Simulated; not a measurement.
Cost and result up the ladder for mer-Cr(CNMe)3(CO)3 (C9H9CrN3O3) (25 atoms). Total charge 0; singlet. Geometry: r2SCAN-D4/def2-SVP.

```xyz
25

C    -0.1854    1.6943   -1.1566
C     0.1310    3.4300   -3.0473
C    -0.7844   -0.7664    1.7418
C    -1.2710   -2.3337    3.7404
C     0.8014   -0.7661   -0.4849
C     2.5119   -2.4068   -1.5198
C    -1.7194    1.6412    1.0371
C    -1.8464   -0.3708   -0.6978
C     0.9049    1.2707    1.2646
Cr   -0.4824    0.4609    0.2905
N    -0.0135    2.4637   -2.0398
N    -0.9808   -1.5107    2.6412
N     1.5841   -1.5156   -0.9583
O    -2.4879    2.3743    1.5008
O    -2.6864   -0.8830   -1.3066
O     1.7592    1.7697    1.8644
H    -0.5440    4.2833   -2.8681
H    -0.1085    3.0029   -4.0351
H     1.1655    3.8097   -3.0783
H    -2.0907   -1.9060    4.3413
H    -0.3874   -2.4419    4.3908
H    -1.5772   -3.3385    3.4059
H     3.3254   -1.8573   -2.0215
H     2.0240   -3.0572   -2.2640
H     2.9579   -3.0469   -0.7410
```

The program on 2 threads of AMD EPYC 7R13 on a shared host and a share (18 GiB) of an NVIDIA H100 80GB HBM3. Times are rough, and most runs start from the orbitals of an earlier one. No level here is sound enough to serve as a yardstick. Binding counts from free atoms at the same level (C triplet, Cr septet, N quartet, O triplet, H doublet; other spins of the atoms weren't run), without zero-point energy or a counterpoise term.

Single mean-field runs in def2-TZVP are fitted with def2-universal-jkfit. No other spin state of charge 0 was run. Another isomer (singlet) lies 1.16 eV lower at PBE0-D4/def2-TZVP; other spin states weren't run for this one.

Run but left out: HF/STO-3G (restricted singlet, unstable in another Hartree–Fock run and untested here); MP2/def2-TZVP, CCSD(T)/def2-SVP (restricted singlet, unstable towards broken spin symmetry).

| level | functions | wall time |
| --- | --- | --- |
| PBE-D4/def2-SVP | 286 | 4 s |
| r2SCAN-D4/def2-TZVP | 564 | 5.5 s |
| PBE-D4/def2-TZVP (with forces) | 564 | 6 s |
| PBE0-D4/def2-SVP | 286 | 7.5 s |
| PBE0-D4/def2-TZVP | 564 | 9 s |
| B97M-V/def2-TZVP | 564 | 9.5 s |

Question: Estimate what each level gives for the binding energy per atom (eV).

Answer: 
| level | binding energy per atom (eV) | remarks |
| --- | --- | --- |
| PBE-D4/def2-SVP | 5.07 | restricted SCF unstable in HF |
| r2SCAN-D4/def2-TZVP | 4.75 | restricted SCF unstable in HF |
| PBE-D4/def2-TZVP (with forces) | 5.00 | restricted SCF unstable in HF |
| PBE0-D4/def2-SVP | 4.80 | restricted SCF unstable in HF |
| PBE0-D4/def2-TZVP | 4.73 | restricted SCF unstable in HF |
| B97M-V/def2-TZVP | 4.69 | restricted SCF unstable in HF |
